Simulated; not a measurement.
`[ZnH][C]1=C[SiH2]1` + `OCF` → `FC[O][ZnH]` + `C1=C[SiH2]1`  (ligand exchange at a Zn–C bond)

Computed with an electronic-structure code on PBE0-D4/def2-TZVP structures; ΔE is electronic, products minus reactants. CBS: MP2 limit from def2 TZ/QZ plus the TZ coupled-cluster correction, frozen cores. DFT in def2-TZVPP. Scalar relativity is left out up to krypton. Each species was taken in one conformer, which may not be the lowest.

`[ZnH][C]1=C[SiH2]1`:

Cartesian coordinates in Å:
```
Zn 1.974 0.299 -1.065
C 0.352 0.153 -0.064
C -0.290 0.626 1.009
Si -1.309 -0.605 0.190
H 3.252 0.366 -1.916
H -0.065 1.360 1.775
H -2.463 -0.220 -0.657
H -1.450 -1.979 0.727
```

`OCF`:

```xyz
6

O     0.672    0.496   -0.688
C     0.000   -0.193    0.287
F    -0.873   -1.109   -0.264
H     0.062    1.094   -1.131
H    -0.603    0.457    0.931
H     0.742   -0.746    0.865
```

`FC[O][ZnH]`:

```xyz
7

F    -0.740   -1.016    0.398
C    -0.940    0.360    0.074
O     0.237    0.899   -0.278
Zn    1.611   -0.281   -0.214
H    -1.673    0.355   -0.743
H    -1.365    0.806    0.982
H     2.870   -1.123   -0.219
```

`C1=C[SiH2]1`:

Cartesian coordinates in Å:
```
C 0.506 0.366 -0.778
C -0.745 -0.069 -0.660
Si 0.151 -0.187 0.906
H 1.116 0.770 -1.576
H -1.598 -0.172 -1.320
H 0.650 -1.485 1.419
H -0.080 0.777 2.008
```

```tsv
level	ΔE (eV)
PBE-D4	-0.41
r2SCAN-D4	-0.52
MP2/def2-TZVPP	-0.43
CCSD/CBS(def2)	-0.53
```

(1) What does CCSD(T)/CBS give? (An estimate is asked.)

Largest T1 diagnostic among the species: 0.016.

Results:

(1) The program gave: -0.50 eV. The listed levels differ from it by 0.09, -0.02, 0.07, -0.03 eV.

In def2-TZVPP, CCSD(T) changes the Hartree–Fock value by +0.15 eV (the triples alone add +0.03 eV) and MP2 changes it by +0.19 eV.

CCSD(T)/CBS has its own doubt, a few kJ/mol, so smaller differences from it don't rank the levels.

Wall times of runs on species here (6 to 8 atoms): PBE-D4/def2-TZVPP single point (4 runs), 0.85 to 2.4 s each on 2 to 4 threads; r2SCAN-D4/def2-TZVPP single point (4 runs), 1.6 to 4.4 s each on 2 to 4 threads; CCSD(T)/def2-TZVPP single point (2 runs), 7.5 to 8.6 s each on 2 threads; PBE0-D4/def2-TZVP vibrational analysis (2 runs), 24 to 27 s each on 2 threads. They ran on Arm Neoverse V1 or Intel Xeon at 2.7 GHz (where recorded). Some hosts were shared with other jobs. The program was a development build.
